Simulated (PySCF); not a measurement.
Isomers of C5H6N2, mass 94.053 u with the commonest isotopes. The calculation used PySCF, PBE0-D3(BJ)/def2-SVP geometry optimisation, gas phase. One conformer each, none proved a minimum here; rigid rotors.

**Question.** Order these by rotational constant B, smallest first.
A. `NC1=CC=CN=C1`
B. `[CH2:1]=[CH:2][n:3]1[cH:4][cH:5][n:6][cH:7]1` with C1–C2–N3–C4 0° (1-vinylimidazole)
C. `Nc1ccccn1`

**Answer.** B (2102 MHz), A (2675 MHz), C (2742 MHz).

**Question.** Order these by rotational constant C, smallest first.
A. `Nc1ccccn1`
B. 2-methylpyrimidine (`CC1=NC=CC=N1`)
C. `[CH2:1]=[CH:2][n:3]1[cH:4][cH:5][n:6][cH:7]1` with C1–C2–N3–C4 0° (1-vinylimidazole)

**Answer.** C (1679 MHz), A (1864 MHz), B (1905 MHz).

**Question.** Order these by dipole moment, smallest first.
A. `NC1=CC=CN=C1`
B. `[CH2:1]=[CH:2][n:3]1[cH:4][cH:5][n:6][cH:7]1` with C1–C2–N3–C4 0° (1-vinylimidazole)
C. 2-methylpyrimidine, `Cc1ncccn1`
D. `NC1=CC=CC=N1`

**Answer.** C (1.59 D), D (2.01 D), B (3.11 D), A (3.46 D).

```tsv
SMILES	point group	Ia (u·Å²)	Ib (u·Å²)	Ic (u·Å²)	κ	μa (D)	μb (D)	μc (D)
Nc1ccccn1	near Cs	87.06	184.30	271.16	-0.55	0.90	1.66	0.69
Cc1ncccn1	Cs	85.41	182.98	265.24	-0.57	1.58	0.00	0.10
C=Cn1ccnc1	Cs	60.66	240.37	301.03	-0.87	3.09	0.35	0.00
Nc1cccnc1	near Cs	86.97	188.96	275.62	-0.58	2.84	1.79	0.85
```

Cost: 4 timed runs behind this (PBE0-D3(BJ)/def2-SVP geometry optimisation; inputs of 13 atoms) needed 13 to 45 s of wall time each, on one thread (processor not recorded).
